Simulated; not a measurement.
Reactions of CH₇NOSi₂ (`C=N[SiH2]O[SiH3]`).

Program: an electronic-structure code. Geometries: PBE0-D4/def2-TZVP. ΔE: electronic, gas phase. CCSD(T)/CBS adds triple-zeta CCSD(T) − MP2 to the extrapolated MP2 energy (def2 sets, frozen cores). Functionals use def2-TZVPP. Elements past krypton have def2 core potentials. For Br, Te outer-core shells are correlated without core-valence functions, which leaves a few kJ/mol of doubt a bond. Scalar relativity is left out up to krypton. Each species was taken in one conformer, which may not be the lowest.

```
                                                                             reaction  CCSD(T)/CBS(def2) (kJ/mol)
                             `C=N[SiH2]O[SiH3]` + H₂Te → `C=N[SiH2][TeH]` + `O[SiH3]`                          50
                                            `C=N[SiH2]O[SiH3]` → `N=C(O)[SiH2][SiH3]`                           ?
                                             `C=N[SiH2]O[SiH3]` → `N[SiH2]C1O[SiH2]1`                         176
                                              `C=N[SiH2]O[SiH3]` → `C=N[SiH2][SiH2]O`                         131
`C=N[SiH2]O[SiH3]` + `[OH][Al]([Br])[Br]` → `C=N[SiH2]Br` + `[OH][Al]([Br])[O][SiH3]`                          27
```

Question: Fill in the missing values. (Best estimate.)

Answer: The calculation gave: `C=N[SiH2]O[SiH3]` → `N=C(O)[SiH2][SiH3]`: +253.2 kJ/mol.

Largest T1 diagnostic: 0.015, for `N=C(O)[SiH2][SiH3]`.

Wall-clock times of runs on species here (3 to 12 atoms): PBE0-D4/def2-TZVPP single point (10 runs), 0.25 to 4.4 s each; PBE0-D4/def2-TZVP vibrational analysis (8 runs), 1.5 s to 10 min each. They ran on 2 to 4 threads of various Arm Neoverse and Intel Xeon processors (where recorded). Some hosts were shared with other jobs. The program was a development build.
